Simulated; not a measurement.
A relaxation, step by step

CH₂BrF₂ (charge -1), singlet, PBE0-D4/def2-TZVPD. Settings:

```yaml
hamiltonian: {xc: pbe0, dispersion: d4}
relax: {f_tol: 0.005, max_steps: 200}
```

Start, a step off a saddle point along its unstable mode:

F1  (-0.160, -1.853, 0.163)
C2  (-0.020, -0.100, -0.011)
F3  (-0.533, -0.115, -1.201)
Br4  (0.366, 2.335, 0.145)
H5  (1.052, -0.245, 0.076)
H6  (-0.705, -0.022, 0.828)
(Å)

| step | energy less the last (meV) | largest force component (eV/Å) |
| --- | --- | --- |
| 1 | 1479.7 | 2.969 |
| 2 | 1047.3 | 2.509 |
| 3 | 365.0 | 1.736 |
| 4 | 203.7 | 3.584 |
| 5 | 64.1 | 0.511 |
| 6 | 32.0 | 0.085 |
| 7 | 20.5 | 0.106 |
| 8 | 14.0 | 0.568 |
| 9 | 0.9 | 0.029 |
| 10 | 0.3 | 0.059 |
| 11 | 0.0 | 0.038 |
| 12 | 0.0 | 0.008 |
| 13 | 0.0 | 0.001 |

Step 2, positions (Å) and forces (eV/Å):

| atom | x | y | z | Fx | Fy | Fz |
| --- | --- | --- | --- | --- | --- | --- |
| F1 | -0.173 | -1.976 | 0.182 | 0.181 | 2.509 | -0.309 |
| C2 | -0.039 | -0.264 | -0.015 | -0.115 | -2.422 | 0.618 |
| F3 | -0.537 | -0.085 | -1.223 | 0.124 | -0.359 | 0.366 |
| Br4 | 0.382 | 2.418 | 0.174 | 0.162 | 0.706 | 0.164 |
| H5 | 1.056 | -0.161 | 0.066 | -0.901 | -0.106 | -0.100 |
| H6 | -0.689 | 0.067 | 0.816 | 0.549 | -0.328 | -0.739 |

Step 3, positions (Å) and forces (eV/Å):

| atom | x | y | z | Fx | Fy | Fz |
| --- | --- | --- | --- | --- | --- | --- |
| F1 | -0.161 | -1.891 | 0.192 | -0.065 | 1.736 | -0.698 |
| C2 | -0.065 | -0.461 | -0.020 | 0.582 | 0.381 | 1.470 |
| F3 | -0.545 | -0.116 | -1.235 | 0.060 | -1.047 | 0.413 |
| Br4 | 0.414 | 2.554 | 0.218 | 0.128 | 0.455 | 0.162 |
| H5 | 1.031 | -0.155 | 0.056 | -1.493 | -0.598 | -0.176 |
| H6 | -0.674 | 0.070 | 0.789 | 0.788 | -0.927 | -1.172 |

Step 10, positions (Å) and forces (eV/Å):

```tsv
atom	x	y	z	Fx	Fy	Fz
F1	0.026	-1.652	0.553	-0.005	0.059	-0.028
C2	-0.121	-0.480	-0.140	-0.002	-0.049	0.011
F3	-0.677	-0.804	-1.345	0.006	0.000	0.014
Br4	0.704	2.765	0.825	0.000	-0.005	0.002
H5	0.854	-0.020	-0.297	0.002	-0.003	0.000
H6	-0.786	0.190	0.404	-0.002	-0.002	0.002
```

Last step (13):

F1  (0.039, -1.624, 0.575)
C2  (-0.124, -0.476, -0.148)
F3  (-0.681, -0.839, -1.343)
Br4  (0.715, 2.749, 0.857)
H5  (0.845, -0.010, -0.321)
H6  (-0.795, 0.200, 0.380)
(Å)

The run took about 25 s on 4 CPU threads of a Oxide Virtual Turin-like (shared host).
